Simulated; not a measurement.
Reactions of FHZn (`[F][ZnH]`).

Gas-phase electronic energies from the program, PBE0-D4/def2-TZVP geometries. CBS: MP2 limit from def2 TZ/QZ plus the TZ coupled-cluster correction, frozen cores. This one scheme is used for every species, atoms too. No spin–orbit coupling; open shells (•) take unrestricted orbitals. Spin–orbit coupling would lower the free atoms: a little for F. Bonds to Zn are less sure, by a few kJ/mol each and by 10 to 20 or more in all where they break to atoms, as the def2 sets lack core-valence functions. Scalar relativity is left out up to krypton. Each species was taken in one conformer, which may not be the lowest.

**Question.** Order these by ΔE at CCSD(T)/CBS, lowest first. (Best estimate.)
A. `[F][ZnH]` + `OCF` → `FC[O][ZnH]` + H–F
B. `[F][ZnH]` + `CC=O` → `O=C[CH2][ZnH]` + H–F
C. `[F][ZnH]` → F• + H• + Zn (atom)
D. `[F][ZnH]` + NH₃ → `[NH2][ZnH]` + H–F
E. `[F][ZnH]` + CH₃OH → `C[O][ZnH]` + H–F
F. `[F][ZnH]` + `O[SiH3]` → `[SiH3][O][ZnH]` + H–F

**Answer.** F (+8.2 kJ/mol), A (+20.2 kJ/mol), E (+45.9 kJ/mol), D (+67.6 kJ/mol), B (+85.7 kJ/mol), C (+646.5 kJ/mol).

Largest T1 diagnostic: 0.018, for `[F][ZnH]`.

Wall times of runs on species here (2 to 8 atoms): PBE0-D4/def2-TZVP relaxation (12 runs), 0.76 to 27 s each; PBE0-D4/def2-TZVP vibrational analysis (10 runs), 1.2 to 59 s each. They ran on 2 to 4 threads of various AMD EPYC and Arm Neoverse processors (where recorded). Some hosts were shared with other jobs. The program was a development build.
